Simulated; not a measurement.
Vertical singlet–triplet gap (eV) of eight compounds of closed-shell metals: PBE beside CAM-B3LYP, computed with an electronic-structure code for isolated molecules in the bases named; differences from unrounded values. The eight are the first of their class met in an unordered collection, after screening for sound electronic states; none was chosen by its value. Functionals give these values as differences of separate SCF runs (ΔSCF), EOM-CCSD as a root; each molecule has one DFT geometry for both levels.

```csv
molecule,basis,CAM-B3LYP
"C₃H₇FMg, SMILES C[CH](C)[Mg][F]",def2-SVPD,3.93
"Ga(F)2(OH)(OH2) (F₂GaH₃O₂), SMILES O.[F][Ga]([OH])[F] (of its parts, which are bonded in the computed structure), neutral, multiplicity 1",def2-SVPD,6.73
"Al(Cl)2(Et) (C2H5AlCl2), SMILES C[CH2][Al]([Cl])[Cl]",def2-SVPD,6.03
"Ga(H)(F)(OMe) (CH4FGaO), SMILES [O](C)[GaH][F]",def2-SVPD,5.97
"Al(Cl)3(OH2) (AlCl3H2O), SMILES O.[Cl][Al]([Cl])[Cl] (of its parts, which are bonded in the computed structure), neutral, multiplicity 1",def2-SVPD,7.20
"Mg(SeH)(GeH3) (GeH4MgSe), SMILES [GeH3][Mg][SeH]",def2-SVPD,4.37
"Ga2(mu-H)2(H)4 (Ga2H6), SMILES [GaH3].[GaH3] (of the two monomers; the molecule is their bridged dimer), neutral, multiplicity 1",def2-SVPD,6.47
"C2H5ClGaN, SMILES C=[CH][Ga]([Cl])[NH2]",def2-SVPD,4.06
```

Problem. Estimate the PBE values and say how PBE differs from CAM-B3LYP over the set. (The exact figures need the calculation; the answer reports its results.)

Solution. 
```json
[
 {"molecule": "C₃H₇FMg, SMILES C[CH](C)[Mg][F]", "PBE": "3.66", "difference": "-0.28"},
 {"molecule": "Ga(F)2(OH)(OH2) (F₂GaH₃O₂), SMILES O.[F][Ga]([OH])[F] (of its parts, which are bonded in the computed structure), neutral, multiplicity 1", "PBE": "6.06", "difference": "-0.67"},
 {"molecule": "Al(Cl)2(Et) (C2H5AlCl2), SMILES C[CH2][Al]([Cl])[Cl]", "PBE": "5.36", "difference": "-0.67"},
 {"molecule": "Ga(H)(F)(OMe) (CH4FGaO), SMILES [O](C)[GaH][F]", "PBE": "5.48", "difference": "-0.49"},
 {"molecule": "Al(Cl)3(OH2) (AlCl3H2O), SMILES O.[Cl][Al]([Cl])[Cl] (of its parts, which are bonded in the computed structure), neutral, multiplicity 1", "PBE": "5.99", "difference": "-1.21"},
 {"molecule": "Mg(SeH)(GeH3) (GeH4MgSe), SMILES [GeH3][Mg][SeH]", "PBE": "3.80", "difference": "-0.57"},
 {"molecule": "Ga2(mu-H)2(H)4 (Ga2H6), SMILES [GaH3].[GaH3] (of the two monomers; the molecule is their bridged dimer), neutral, multiplicity 1", "PBE": "5.41", "difference": "-1.05"},
 {"molecule": "C2H5ClGaN, SMILES C=[CH][Ga]([Cl])[NH2]", "PBE": "4.01", "difference": "-0.05"}
]
```
PBE lies below CAM-B3LYP in 8 and above it in 0 of the eight; the mean signed difference is -0.62 and the largest -1.21 eV.
